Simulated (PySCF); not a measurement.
Isomers of C5H9NOSi, one conformer each; single-point electronic energies without zero-point terms and without any empirical dispersion term.

Computed with PySCF at wB97X-D/def2-SVPD, non-relativistic, each on one gas-phase PBE0-D3(BJ)/def2-SVP geometry that isn't relaxed in the solvent. The solvent is an IEF-PCM continuum (cavity from Bondi-type radii × 1.2). Specific hydrogen bonds and non-electrostatic terms are outside this model.

```
                   isomer  relative energy, gas (kcal/mol)  dipole (D)
        `CO[SiH2]n1cccc1`                              0.0        1.18
`C[Si@@H]1CC[C@H](C#N)O1`                              5.5        3.71
  `C[C@]1(C#N)CC[SiH2]O1`                             13.3        4.07
      `c1ccc(n1C)O[SiH3]`                             17.7        1.49
  `N#C[C@@H]1COCC[SiH2]1`                             37.0        4.53
  `N#C[C@@H]1C[SiH2]CCO1`                             40.8        4.91
```

Question: How do the relative energies look in chloroform (ε = 4.711)?

Answer: 
```tsv
isomer	relative energy, solvent (kcal/mol)	E(solvent) − E(gas) (kcal/mol)	dipole in solvent (D)
`CO[SiH2]n1cccc1`	0.0	-3.0	1.47
`C[Si@@H]1CC[C@H](C#N)O1`	3.4	-5.2	4.49
`C[C@]1(C#N)CC[SiH2]O1`	11.4	-5.0	5.00
`c1ccc(n1C)O[SiH3]`	17.9	-2.8	1.86
`N#C[C@@H]1COCC[SiH2]1`	33.9	-6.1	5.48
`N#C[C@@H]1C[SiH2]CCO1`	38.1	-5.7	5.86
```

The order is unchanged. Conformers: `[CH3:1][O:2][SiH2:3][n:4]1[cH:5][cH:6][cH:7][cH:8]1` with C1–O2–Si3–N4 56°, O2–Si3–N4–C5 71°; `[CH3:1][Si@@H:2]1[CH2:3][CH2:4][C@H:5]([C:6]#[N:7])[O:8]1` with C1–Si2–C3–C4 -132°, Si2–C3–C4–C5 33°, C3–C4–C5–C6 79°, C4–C5–O8–Si2 30°; `[CH3:1][C@:2]1([C:3]#[N:4])[CH2:5][CH2:6][SiH2:7][O:8]1` with C1–C2–C5–C6 -162°, C2–C5–C6–Si7 35°, C5–C6–Si7–O8 -18°, C6–Si7–O8–C2 -5°; `[CH3:1][n:2]1[cH:3][cH:4][cH:5][c:6]1[O:7][SiH3:8]` with C5–C6–O7–Si8 1°; `[N:1]#[C:2][C@@H:3]1[CH2:4][O:5][CH2:6][CH2:7][SiH2:8]1` with C2–C3–C4–O5 179°, C3–C4–O5–C6 74°, C4–O5–C6–C7 -74°, O5–C6–C7–Si8 56°; `[N:1]#[C:2][C@@H:3]1[CH2:4][SiH2:5][CH2:6][CH2:7][O:8]1` with C2–C3–C4–Si5 -176°, C3–C4–Si5–C6 39°, C4–Si5–C6–C7 -40°, Si5–C6–C7–O8 56°. `N#C[C@@H]1COCC[SiH2]1` gains most from the continuum, while `N#C[C@@H]1C[SiH2]CCO1` has the largest gas-phase dipole. The gains span 3.3 kcal/mol, the gas-phase energies 40.8 kcal/mol.

Timing: 12 timed runs behind this (TDDFT wB97X-D/def2-SVPD; inputs of 17 atoms) took 66 s to 2.8 min of wall time each (median 1.8 min), on one thread of Intel Xeon at 2.5 GHz (where recorded). Some hosts were shared with other jobs, which can slow a run.
